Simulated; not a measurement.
**Nudged elastic band run: C$_{3}$H$_{11}$AlSi**

Input file:

```yaml
crystal:
  periodic: [false, false, false]
  atoms:
    - { symbol: C, position_ang: [0.728141, 1.897134, -1.052206] }
    - { symbol: C, position_ang: [1.493474, 1.10424, 0.045257] }
    - { symbol: Al, position_ang: [1.097566, -0.846738, -0.100182] }
    - { symbol: C, position_ang: [-0.322651, -1.678183, 1.011042] }
    - { symbol: Si, position_ang: [-2.063421, -1.057381, 0.476896] }
    - { symbol: H, position_ang: [0.94364, 2.980711, -0.993402] }
    - { symbol: H, position_ang: [1.009709, 1.566449, -2.069218] }
    - { symbol: H, position_ang: [-0.367752, 1.781782, -0.954157] }
    - { symbol: H, position_ang: [1.206051, 1.478629, 1.046851] }
    - { symbol: H, position_ang: [2.581813, 1.281296, -0.061394] }
    - { symbol: H, position_ang: [1.827838, -1.753214, -1.239471] }
    - { symbol: H, position_ang: [-0.293124, -2.779729, 0.92587] }
    - { symbol: H, position_ang: [-0.189381, -1.407904, 2.076754] }
    - { symbol: H, position_ang: [-2.291376, -1.287782, -1.008347] }
    - { symbol: H, position_ang: [-2.185112, 0.436699, 0.718457] }
    - { symbol: H, position_ang: [-3.198516, -1.738609, 1.221549] }
basis:
  gaussian: { orbitals: "6-31G" }
hamiltonian:
  xc: pbe
  dispersion: d4
neb:
  order_check: false
  images: 5
  f_tol: 0.05
  max_iterations: 42
  final_atoms:
    - { symbol: C, position_ang: [0.5612054, 1.46289828, -0.96843487] }
    - { symbol: C, position_ang: [0.77776589, 0.95897574, 0.46863914] }
    - { symbol: Al, position_ang: [0.89291606, -1.93210205, -0.30448271] }
    - { symbol: C, position_ang: [0.13000775, -0.42575724, 0.74985137] }
    - { symbol: Si, position_ang: [-1.79483287, -0.41757361, 0.52442419] }
    - { symbol: H, position_ang: [1.06344876, 2.43172481, -1.13281716] }
    - { symbol: H, position_ang: [0.96783831, 0.74580653, -1.70613166] }
    - { symbol: H, position_ang: [-0.51258567, 1.60246555, -1.19035471] }
    - { symbol: H, position_ang: [0.37192151, 1.70994099, 1.1775913] }
    - { symbol: H, position_ang: [1.86635318, 0.90461094, 0.66960036] }
    - { symbol: H, position_ang: [2.11739047, -1.68728429, -1.34230543] }
    - { symbol: H, position_ang: [0.29514533, -3.42950423, -0.11666718] }
    - { symbol: H, position_ang: [0.26800577, -0.69753816, 1.82085622] }
    - { symbol: H, position_ang: [-2.2207363, -0.56519612, -0.92787022] }
    - { symbol: H, position_ang: [-2.39174368, 0.88518074, 1.03235351] }
    - { symbol: H, position_ang: [-2.41520091, -1.56924787, 1.29004685] }
  initial_path:
    images:
      - { positions_ang: [[0.728141, 1.897134, -1.052206], [1.493474, 1.10424, 0.045257], [1.097566, -0.846738, -0.100182], [-0.322651, -1.678183, 1.011042], [-2.063421, -1.057381, 0.476896], [0.94364, 2.980711, -0.993402], [1.009709, 1.566449, -2.069218], [-0.367752, 1.781782, -0.954157], [1.206051, 1.478629, 1.046851], [2.581813, 1.281296, -0.061394], [1.827838, -1.753214, -1.239471], [-0.293124, -2.779729, 0.92587], [-0.189381, -1.407904, 2.076754], [-2.291376, -1.287782, -1.008347], [-2.185112, 0.436699, 0.718457], [-3.198516, -1.738609, 1.221549]] }
      - { positions_ang: [[0.78975988, 1.84318768, -1.1048802], [1.3998984, 1.10688301, 0.06256595], [1.05396709, -0.85436501, -0.07365005], [-0.30770533, -1.70466879, 1.05434939], [-2.05452738, -1.0598905, 0.57312378], [0.95982208, 2.95168735, -1.04129007], [1.1927512, 1.51488968, -2.05565147], [-0.29653071, 1.7154679, -1.13655344], [0.98792806, 1.49278279, 1.01034577], [2.4781861, 1.30374201, 0.08853716], [1.83408311, -1.74074913, -1.17000496], [-0.27816569, -2.54266482, 0.39990046], [-0.17590886, -1.46336381, 2.11545825], [-2.32822396, -1.28143391, -0.87718416], [-2.13507277, 0.41521499, 0.83448043], [-3.14336222, -1.71931944, 1.36475217]] }
      - { positions_ang: [[0.85137876, 1.78924137, -1.15755439], [1.30632281, 1.10952602, 0.07987489], [1.01036818, -0.86199203, -0.0471181], [-0.29275966, -1.73115458, 1.09765677], [-2.04563376, -1.06239999, 0.66935155], [0.97600417, 2.9226637, -1.08917815], [1.37579339, 1.46333037, -2.04208495], [-0.22530942, 1.64915379, -1.31894988], [0.76980511, 1.50693657, 0.97384055], [2.37455921, 1.32618802, 0.23846831], [1.84032823, -1.72828427, -1.10053892], [-0.26320737, -2.30560065, -0.12606908], [-0.16243672, -1.51882362, 2.15416249], [-2.36507192, -1.27508581, -0.74602131], [-2.08503355, 0.39373098, 0.95050386], [-3.08820845, -1.70002987, 1.50795535]] }
      - { positions_ang: [[0.91299763, 1.73529505, -1.21022859], [1.21274721, 1.11216903, 0.09718384], [0.96676926, -0.86961904, -0.02058615], [-0.27781398, -1.75764037, 1.14096416], [-2.03674015, -1.06490949, 0.76557933], [0.99218625, 2.89364006, -1.13706622], [1.55883559, 1.41177105, -2.02851842], [-0.15408813, 1.58283969, -1.50134632], [0.55168217, 1.52109036, 0.93733532], [2.27093231, 1.34863402, 0.38839947], [1.84657334, -1.7158194, -1.03107288], [-0.24824906, -2.06853647, -0.65203862], [-0.14896459, -1.57428343, 2.19286674], [-2.40191987, -1.26873772, -0.61485847], [-2.03499432, 0.37224698, 1.06652729], [-3.03305467, -1.68074031, 1.65115852]] }
      - { positions_ang: [[0.79573356, 1.64449612, -1.12963068], [1.06775344, 1.0611046, 0.22100228], [0.94215153, -1.22378005, -0.11521834], [-0.14187341, -1.31367933, 1.01059323], [-1.95610439, -0.84913086, 0.68519428], [1.01594042, 2.73966831, -1.13564986], [1.3618365, 1.18978288, -1.92105617], [-0.27358731, 1.58938164, -1.39768245], [0.49176195, 1.58404057, 1.01742065], [2.1360726, 1.20062633, 0.4821331], [1.93684572, -1.7063077, -1.13481707], [-0.06711759, -2.52219239, -0.47358148], [-0.00997447, -1.28203501, 2.06886323], [-2.34152535, -1.03422385, -0.71919572], [-2.15391078, 0.5432249, 1.05513603], [-2.82710341, -1.64357616, 1.53078797]] }
      - { positions_ang: [[0.67846948, 1.5536972, -1.04903277], [0.92275966, 1.01004017, 0.34482071], [0.91753379, -1.57794105, -0.20985052], [-0.00593283, -0.86971829, 0.8802223], [-1.87546863, -0.63335224, 0.60480923], [1.03969459, 2.58569656, -1.13423351], [1.16483741, 0.9677947, -1.81359392], [-0.39308649, 1.5959236, -1.29401858], [0.43184173, 1.64699078, 1.09750598], [2.00121289, 1.05261864, 0.57586673], [2.02711809, -1.69679599, -1.23856125], [0.11401387, -2.97584831, -0.29512433], [0.12901565, -0.98978659, 1.94485973], [-2.28113083, -0.79970998, -0.82353297], [-2.27282723, 0.71420282, 1.04374477], [-2.62115216, -1.60641201, 1.41041741]] }
      - { positions_ang: [[0.5612054, 1.46289828, -0.96843487], [0.77776589, 0.95897574, 0.46863914], [0.89291606, -1.93210205, -0.30448271], [0.13000775, -0.42575724, 0.74985137], [-1.79483287, -0.41757361, 0.52442419], [1.06344876, 2.43172481, -1.13281716], [0.96783831, 0.74580653, -1.70613166], [-0.51258567, 1.60246555, -1.19035471], [0.37192151, 1.70994099, 1.1775913], [1.86635318, 0.90461094, 0.66960036], [2.11739047, -1.68728429, -1.34230543], [0.29514533, -3.42950423, -0.11666718], [0.26800577, -0.69753816, 1.82085622], [-2.2207363, -0.56519612, -0.92787022], [-2.39174368, 0.88518074, 1.03235351], [-2.41520091, -1.56924787, 1.29004685]] }
```

Run as:

```bash
$ dft run input.yaml --threads 1 --pin off --max-ram 2048MiB --backend cpu --events-out ev --progress --plain --runs-dir out
```

Output, in part (warnings, iteration lines):

```
NEB end point (image 0): max|allowed force component| = 1.658e-2 eV/Å (the criterion of neb.relax_end_points is 1.000e-2)
NEB end point (image 6): max|allowed force component| = 5.113e-3 eV/Å (the criterion of neb.relax_end_points is 1.000e-2)
NEB iter   1: max|band force component| = 8.277e0 eV/Å  barrier→ = 7.0479 eV  barrier← = 6.5442 eV  Δτ_max = 0.2000 Å  (234 SCF iters)
NEB iter   2: max|band force component| = 4.396e0 eV/Å  barrier→ = 5.1888 eV  barrier← = 4.6851 eV  Δτ_max = 0.1947 Å  (139 SCF iters)
NEB iter   3: max|band force component| = 2.814e0 eV/Å  barrier→ = 4.4917 eV  barrier← = 3.9880 eV  Δτ_max = 0.1851 Å  (141 SCF iters)
NEB iter   4: max|band force component| = 2.835e0 eV/Å  barrier→ = 4.0418 eV  barrier← = 3.5381 eV  Δτ_max = 0.2000 Å  (130 SCF iters)
NEB iter   5: max|band force component| = 3.202e0 eV/Å  barrier→ = 3.1757 eV  barrier← = 2.6720 eV  Δτ_max = 0.2000 Å  (130 SCF iters)
NEB iter   6: max|band force component| = 3.862e0 eV/Å  barrier→ = 2.7432 eV  barrier← = 2.2395 eV  Δτ_max = 0.2000 Å  (126 SCF iters)
NEB iter   7: max|band force component| = 3.933e0 eV/Å  barrier→ = 1.9979 eV  barrier← = 1.4942 eV  Δτ_max = 0.1975 Å  (125 SCF iters)
NEB iter   8: max|band force component| = 2.092e0 eV/Å  barrier→ = 1.7189 eV  barrier← = 1.2151 eV  Δτ_max = 0.2000 Å  (123 SCF iters)
NEB iter   9: max|band force component| = 3.729e0 eV/Å  barrier→ = 1.7129 eV  barrier← = 1.2092 eV  Δτ_max = 0.0996 Å  (124 SCF iters)
NEB iter  10: max|band force component| = 1.401e0 eV/Å  barrier→ = 1.9471 eV  barrier← = 1.4434 eV  Δτ_max = 0.2000 Å  (118 SCF iters)
NEB iter  11: max|band force component| = 1.641e0 eV/Å  barrier→ = 2.4583 eV  barrier← = 1.9546 eV  Δτ_max = 0.1992 Å  (120 SCF iters)
NEB iter  12: max|band force component| = 1.784e0 eV/Å  barrier→ = 3.1640 eV  barrier← = 2.6603 eV  Δτ_max = 0.2000 Å  (120 SCF iters)
NEB iter  13: max|band force component| = 1.674e0 eV/Å  barrier→ = 4.1083 eV  barrier← = 3.6046 eV  Δτ_max = 0.1935 Å  (125 SCF iters)
NEB iter  14: max|band force component| = 1.704e0 eV/Å  barrier→ = 4.9104 eV  barrier← = 4.4066 eV  Δτ_max = 0.1979 Å  (125 SCF iters)
NEB iter  15: max|band force component| = 1.824e0 eV/Å  barrier→ = 5.5127 eV  barrier← = 5.0090 eV  Δτ_max = 0.1921 Å  (133 SCF iters)
NEB iter  16: max|band force component| = 1.664e0 eV/Å  barrier→ = 5.6347 eV  barrier← = 5.1310 eV  Δτ_max = 0.1773 Å  (132 SCF iters)
NEB iter  17: max|band force component| = 2.277e0 eV/Å  barrier→ = 5.5106 eV  barrier← = 5.0069 eV  Δτ_max = 0.2000 Å  (138 SCF iters)
NEB iter  18: max|band force component| = 2.370e0 eV/Å  barrier→ = 5.6033 eV  barrier← = 5.0995 eV  Δτ_max = 0.1003 Å  (132 SCF iters)
NEB iter  19: max|band force component| = 2.055e0 eV/Å  barrier→ = 5.6261 eV  barrier← = 5.1224 eV  Δτ_max = 0.1024 Å  (122 SCF iters)
NEB iter  20: max|band force component| = 1.621e0 eV/Å  barrier→ = 5.6742 eV  barrier← = 5.1705 eV  Δτ_max = 0.1001 Å  (128 SCF iters)
NEB iter  21: max|band force component| = 1.736e0 eV/Å  barrier→ = 5.5718 eV  barrier← = 5.0681 eV  Δτ_max = 0.2000 Å  (129 SCF iters)
NEB iter  22: max|band force component| = 2.714e0 eV/Å  barrier→ = 5.4696 eV  barrier← = 4.9659 eV  Δτ_max = 0.1990 Å  (132 SCF iters)
NEB iter  23: max|band force component| = 3.412e0 eV/Å  barrier→ = 5.0976 eV  barrier← = 4.5939 eV  Δτ_max = 0.1013 Å  (132 SCF iters)
NEB iter  24: max|band force component| = 3.150e0 eV/Å  barrier→ = 4.3899 eV  barrier← = 3.8862 eV  Δτ_max = 0.0996 Å  (133 SCF iters)
NEB iter  25: max|band force component| = 2.616e0 eV/Å  barrier→ = 3.9208 eV  barrier← = 3.4171 eV  Δτ_max = 0.2000 Å  (130 SCF iters)
NEB iter  26: max|band force component| = 2.328e0 eV/Å  barrier→ = 3.7515 eV  barrier← = 3.2478 eV  Δτ_max = 0.2000 Å  (132 SCF iters)
NEB iter  27: max|band force component| = 4.140e0 eV/Å  barrier→ = 4.0383 eV  barrier← = 3.5346 eV  Δτ_max = 0.1003 Å  (129 SCF iters)
NEB iter  28: max|band force component| = 1.105e0 eV/Å  barrier→ = 4.0441 eV  barrier← = 3.5403 eV  Δτ_max = 0.1790 Å  (126 SCF iters)
NEB iter  29: max|band force component| = 6.603e-1 eV/Å  barrier→ = 3.6933 eV  barrier← = 3.1896 eV  Δτ_max = 0.2000 Å  (124 SCF iters)
NEB iter  30: max|band force component| = 7.691e-1 eV/Å  barrier→ = 3.8128 eV  barrier← = 3.3091 eV  Δτ_max = 0.0983 Å  (120 SCF iters)
NEB iter  31: max|band force component| = 1.659e0 eV/Å  barrier→ = 3.7102 eV  barrier← = 3.2065 eV  CI = image 3  Δτ_max = 0.1941 Å  (121 SCF iters)
NEB iter  32: max|band force component| = 2.255e0 eV/Å  barrier→ = 4.3627 eV  barrier← = 3.8590 eV  CI = image 3  Δτ_max = 0.1986 Å  (121 SCF iters)
NEB iter  33: max|band force component| = 2.171e0 eV/Å  barrier→ = 4.8590 eV  barrier← = 4.3553 eV  CI = image 3  Δτ_max = 0.1954 Å  (123 SCF iters)
NEB iter  34: max|band force component| = 1.619e0 eV/Å  barrier→ = 4.8624 eV  barrier← = 4.3587 eV  CI = image 3  Δτ_max = 0.2000 Å  (122 SCF iters)
NEB iter  35: max|band force component| = 1.243e0 eV/Å  barrier→ = 4.8433 eV  barrier← = 4.3395 eV  CI = image 3  Δτ_max = 0.2000 Å  (123 SCF iters)
NEB iter  36: max|band force component| = 1.076e0 eV/Å  barrier→ = 4.7605 eV  barrier← = 4.2568 eV  CI = image 3  Δτ_max = 0.2000 Å  (122 SCF iters)
NEB iter  37: max|band force component| = 1.104e0 eV/Å  barrier→ = 4.6739 eV  barrier← = 4.1701 eV  CI = image 3  Δτ_max = 0.1983 Å  (123 SCF iters)
NEB iter  38: max|band force component| = 1.122e0 eV/Å  barrier→ = 4.6894 eV  barrier← = 4.1857 eV  CI = image 3  Δτ_max = 0.1988 Å  (124 SCF iters)
NEB iter  39: max|band force component| = 1.223e0 eV/Å  barrier→ = 4.5198 eV  barrier← = 4.0161 eV  CI = image 3  Δτ_max = 0.1990 Å  (123 SCF iters)
NEB iter  40: max|band force component| = 1.285e0 eV/Å  barrier→ = 4.2192 eV  barrier← = 3.7155 eV  CI = image 3  Δτ_max = 0.1992 Å  (124 SCF iters)
NEB iter  41: max|band force component| = 1.285e0 eV/Å  barrier→ = 3.8654 eV  barrier← = 3.3617 eV  CI = image 3  Δτ_max = 0.1988 Å  (121 SCF iters)
NEB iter  42: max|band force component| = 1.150e0 eV/Å  barrier→ = 3.6177 eV  barrier← = 3.1140 eV  CI = image 3  Δτ_max = 0.1990 Å  (122 SCF iters)
Error: NEB band did not converge after 42 iterations: max|band force component| = 1.15e0 eV/Å (threshold 5.0e-2); raise `neb.max_iterations` in a new run, which can start from the last band evaluated (`neb.initial_path`, with `crystal.atoms` and `neb.final_atoms` set to its first and last images), …
```

It did not converge within its limit. The band didn't meet its force threshold, so its energies are provisional: the largest band force was still 1.15 eV/Å, and over the last iterations the top moved between 3.62 and 4.22 eV. Neighbouring images lie up to 1.7 Å apart, so the band is torn or far too coarse. The orbitals stay closed-shell, which can raise the energy where a bond breaks towards radicals; this wasn't checked here. Limits of this set-up: no polarisation functions.

Final band (atoms are numbered from 1 in the order of the input):

| image | path coordinate (Å) | energy (eV) | C2–Al3 (Å) | C4–H12 (Å) | C2–C4 (Å) |
| --- | --- | --- | --- | --- | --- |
| 0 | 0.00 | 0.00 | 2.00 | 1.11 | 3.46 |
| 1 | 1.39 | 0.01 | 1.99 | 1.11 | 3.46 |
| 2 | 2.78 | 0.72 | 1.95 | 1.14 | 3.11 |
| 3 | 4.16 | 3.62 | 2.07 | 2.30 | 2.73 |
| 4 | 5.91 | 1.38 | 2.61 | 2.91 | 1.65 |
| 5 | 7.66 | 0.56 | 3.03 | 3.11 | 1.56 |
| 6 | 9.41 | 0.50 | 2.99 | 3.13 | 1.55 |

Time of the run: 14 min on 1 thread of Intel(R) Xeon(R) Platinum 8488C (Sapphire Rapids), on a shared host, peak memory 0.2 GiB.
